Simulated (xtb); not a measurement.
tin monoxide (OSn), singlet, geometry from GFN2-xTB (such geometries of metal compounds can be far from the true shape); GFN2-xTB with ALPB(water) run with xtb.

Starting point, a job that works:

xtb was given this input:
```
$ xtb mol.xyz --gfn 2 --chrg 0 --uhf 0 --alpb water --json

# file mol.xyz
2

Sn    -0.00000000    -0.00000000    -0.24879316
O      0.00000000     0.00000000     1.55495727
```

It converges to -6.19198 Eh.

Edit:
```diff
 # file mol.xyz
-2
+3
```

Task: What happens when this is run?

Result: The first line of the XYZ file counts one atom too many. The program stops before any SCF cycle: `-1- Error: Atom number missmatch in xyz file`.

Edit:
```diff
 2
-
```

Task: What happens when this is run?

Result: The XYZ file lacks its comment line. The program stops before any SCF cycle: `-1- Error: Atom number missmatch in xyz file`.

Edit:
```diff
-$ xtb mol.xyz --gfn 2 --chrg 0 --uhf 0 --alpb water --json
+$ xtb mol.xyz --gfn 2 --chrg 0 --uhf 1 --alpb water --json
```

Task: Predict the outcome of the edited job.

Result: --uhf was given the multiplicity, not the number of unpaired electrons. The program accepts it and gives the same energy as the correct input, -6.19198 Eh, so here the slip does no harm.

Edit:
```diff
-$ xtb mol.xyz --gfn 2 --chrg 0 --uhf 0 --alpb water --json
+$ xtb mol.xyz --gfn 2 --chrg 0 --uhf 0 --alpb water --optimise --json
```

Task: What happens when this is run?

Result: An option is misspelt. The program ignores the option; the run is otherwise unchanged.
